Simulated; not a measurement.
Values are calculated unless marked as measured or tabulated.
Fm4+, configuration [Rn] 5f10 (the NIST ground configuration).

Code: a radial shooting solver on a logarithmic mesh with Libxc functionals. Model: Dirac Kohn-Sham, PBE, spin-unpolarised, spherical densities, finite nucleus; open shells fill j = l - 1/2 first; Fermi nuclear charge, rms radius 5.89 fm (estimated from 0.836 A^(1/3) + 0.57 fm).

Energy parts (hartree):
part                       energy
total                 -34878.0278
kinetic                44889.0065
electron-nucleus      -91896.1020
Hartree                12688.2733
exchange-correlation    -559.2057

Orbitals (lengths in bohr, moments of r in powers of bohr; <r^-3> diverges for s and p1/2):
orbital	occ.	eigenvalue (hartree)	<r^-3>	<1/r>	<r^2>	small-component weight
1s1/2	2	-5225.193	-	143.4	0.0002052	1.55e-01
2s1/2	2	-1009.650	-	37.02	0.002977	3.72e-02
2p1/2	2	-978.0433	-	37.10	0.002004	3.75e-02
2p3/2	4	-763.2055	48060	25.12	0.003160	3.05e-02
3s1/2	2	-262.7446	-	13.32	0.01934	1.29e-02
3p1/2	2	-247.9327	-	13.26	0.01719	1.29e-02
3p3/2	4	-197.3615	12370	10.07	0.02321	1.08e-02
3d3/2	4	-174.0064	2220	9.977	0.01722	1.07e-02
3d5/2	6	-164.2891	1619	9.396	0.01880	1.03e-02
4s1/2	2	-71.32494	-	5.717	0.08817	4.85e-03
4p1/2	2	-64.40318	-	5.614	0.08689	4.75e-03
4p3/2	4	-50.67406	3420	4.525	0.1125	3.96e-03
4d3/2	4	-39.73335	586.6	4.352	0.1095	3.74e-03
4d5/2	6	-37.29554	415.0	4.147	0.1173	3.55e-03
4f5/2	6	-22.88059	107.6	3.909	0.1061	3.21e-03
4f7/2	8	-22.20343	99.52	3.832	0.1097	3.14e-03
5s1/2	2	-17.71648	-	2.596	0.3601	1.68e-03
5p1/2	2	-14.84901	-	2.487	0.3831	1.58e-03
5p3/2	4	-11.28816	882.0	2.070	0.4961	1.28e-03
5d3/2	4	-7.07956	130.2	1.854	0.5972	1.07e-03
5d5/2	6	-6.54983	90.37	1.772	0.6428	1.00e-03
5f5/2	6	-1.91705	13.45	1.298	1.226	5.72e-04
5f7/2	4	-1.83634	12.12	1.264	1.292	5.47e-04
6s1/2	2	-3.83700	-	1.102	1.678	4.28e-04
6p1/2	2	-2.94858	-	0.9925	2.025	3.53e-04
6p3/2	4	-2.33370	145.2	0.8229	2.755	2.59e-04

The highest occupied level is 5f7/2 at -49.969 eV. The density falls to 0.001 e/bohr^3 at r = 3.18 bohr. For comparison, the ionisation energy in NIST's Atomic Spectra Database is 55 eV (theoretical). In exact Kohn-Sham theory the highest level is minus the ionisation energy, but local and semilocal functionals leave it too shallow, through self-interaction and a potential that decays too fast; potentials with the right tail come closer. The electron density at the nucleus is 1.218e+07 e/bohr^3.

Beside tabulated values, note that spin-unpolarised runs miss the spin-polarisation part of the exchange energy of open shells.

Cost: the calculation behind this took 0.19 s of wall time on one thread (processor not recorded).
